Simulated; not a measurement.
# Redistribution: B(CH3)(SH)2 + BH(CH3)(SH) → B(SH)3 + BH(CH3)2

Species: B(CH3)(SH)2, singlet; BH(CH3)(SH), singlet; B(SH)3, singlet; BH(CH3)2, singlet. The partners trade CH3 for SH; both sit on B, so the bond types are kept.

Shapes, held fixed at every level: PBE0-D4/def2-TZVP. Flexible molecules stand in one conformer, not always the lowest. Programs: an electronic-structure code. Electronic energies: no zero-point or thermal term.

**Question.** Estimate ΔE of this reaction.

**Answer.** The highest level, CCSD(T)/CBS estimate, gives ΔE = +41.4 kJ/mol; the levels span +41.4 to +43.5. The column of differences is taken from that level and isn't an error. No measured value is set beside it here. The CBS estimate extrapolates MP2 from def2-TZVPP and def2-QZVPP and adds CCSD(T) − MP2 in the triple-zeta set, cores frozen. Core time is wall time times threads, on shared x86 and Arm servers, and rough.

```tsv
level	kind	ΔE (kJ/mol)	less CCSD(T)/CBS estimate	core time (sum over the molecules)
PBE-D4/def2-TZVPP	GGA	+42.2	+0.8	27 s
PBE0-D4/def2-TZVPP	global hybrid	+41.7	+0.3	26 s
wB97M-V/def2-TZVPP	range-separated hybrid	+41.5	+0.1	1.8 min
wB97X-V/def2-TZVPP	range-separated hybrid	+41.4	0.0	87 s
B2PLYP/def2-TZVPP	double hybrid	+42.4	+1.0	56 s
CCSD(T)/def2-TZVPP	coupled cluster or CI	+43.5	+2.1	4.3 min
CCSD/def2-TZVPP	coupled cluster or CI	+43.1	+1.7	–
CCSD(T)/CBS estimate	coupled cluster or CI	+41.4	0.0	6.5 min
```

Cost: 27 of the runs behind this (inputs of 7 to 10 atoms) needed 2 s to 1.7 min of wall time each (median 8.5 s), on 2 threads of AMD EPYC 7R13 (where recorded), plus one NVIDIA H100 GPU for one of the runs. Some hosts and some GPUs were shared, and the program was a development build.
